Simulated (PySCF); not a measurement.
C₂H₅BBrN. Atoms are numbered in the order given.

```xyz
10

B     -0.5233     0.2349    -0.3237
Br     0.9936     0.0427     0.8784
C     -0.5693    -0.6369    -1.6148
C     -1.7098    -1.0597    -2.1765
H      0.3772    -0.9649    -2.0607
H     -1.7245    -1.6979    -3.0662
H     -2.6897    -0.8028    -1.7570
N     -1.5193     1.1389     0.0282
H     -1.5053     1.6715     0.8876
H     -2.3063     1.3322    -0.5778
```
Charge 0, spin multiplicity 1.

The structure is a stationary point at PBE0-D3(BJ)/def2-SVP. This is a generated structure with no PubChem entry under its InChIKey; it may be hypothetical. The values are those of a single conformer.

Level of theory: B3LYP/def2-TZVP (PySCF).

Atomic charges (e):

```
atom    IAO  meta-Löwdin
----  -----  -----------
B1     0.19          ___
Br2   -0.11        -0.15
C3    -0.27          ___
C4    -0.26        -0.21
H5     0.15         0.12
H6     0.15          ___
H7     0.13          ___
N8    -0.55          ___
H9     0.28         0.25
H10    0.28         0.25
```

### Question
Fill in the missing entries. (The exact figures need the calculation; the answer reports its results.)

### Answer

- B1, meta-Löwdin: 0.15
- C3, meta-Löwdin: -0.20
- H6, meta-Löwdin: 0.12
- H7, meta-Löwdin: 0.11
- N8, meta-Löwdin: -0.44

Computed Mayer and Wiberg (Löwdin basis) orders of the bonds:
```tsv
bond	Mayer	Wiberg
B1–Br2	1.18	1.92
B1–C3	1.04	1.22
C3–C4	1.85	2.11
C3–H5	0.95	0.80
C4–H6	0.96	0.89
C4–H7	0.96	0.89
B1–N8	1.42	1.86
N8–H9	0.91	0.89
N8–H10	0.91	0.88
```
